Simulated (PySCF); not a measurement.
Pt(Cp)(Me)3 (C8H14Pt), SMILES [CH3][Pt+]([CH3])[CH3].[cH-]1cccc1 (of its parts, which are bonded in the computed structure), neutral, multiplicity 1.

The structure is a stationary point at B3LYP-D3(BJ)/def2-SVP. A frequency run showed that this geometry is not a minimum. The spin state was assumed, not searched. The isomer is the one that the SMILES or the coordinates give; other isomers of the formula were not compared. The def2 effective core potentials stand for the cores of Pt; spin–orbit coupling is left out.

Two levels are set side by side: PBE/def2-SVP (PySCF) and M06-2X/def2-SVP (PySCF). Same geometry, gas phase. Differences are taken from unrounded values.

```json
[
 {"quantity": "orbital gap (eV)", "M06-2X": "7.75"},
 {"quantity": "highest occupied level (eV)", "M06-2X": "-7.27"},
 {"quantity": "lowest empty level (eV)", "M06-2X": "0.48"},
 {"quantity": "dipole moment (D)", "M06-2X": "0.24"},
 {"quantity": "mean polarisability (bohr³)", "M06-2X": "121.9"}
]
```

Q: What does PBE give, and how far is it from M06-2X? (Estimate from the structure and the level; the computed values follow.)

A: 
```json
[
 {"quantity": "orbital gap (eV)", "PBE": "3.81", "PBE minus M06-2X": "-3.94"},
 {"quantity": "highest occupied level (eV)", "PBE": "-5.18", "PBE minus M06-2X": "2.09"},
 {"quantity": "lowest empty level (eV)", "PBE": "-1.37", "PBE minus M06-2X": "-1.85"},
 {"quantity": "dipole moment (D)", "PBE": "0.46", "PBE minus M06-2X": "0.23"},
 {"quantity": "mean polarisability (bohr³)", "PBE": "124.8", "PBE minus M06-2X": "2.9"}
]
```

Without exact exchange PBE keeps part of each electron's self-repulsion, which lifts occupied levels and narrows the gap. Differences between two approximate levels are no errors against the true value.

Rough cost on one machine, each run with all the roots and properties that it gave: M06-2X against PBE about 3 times.
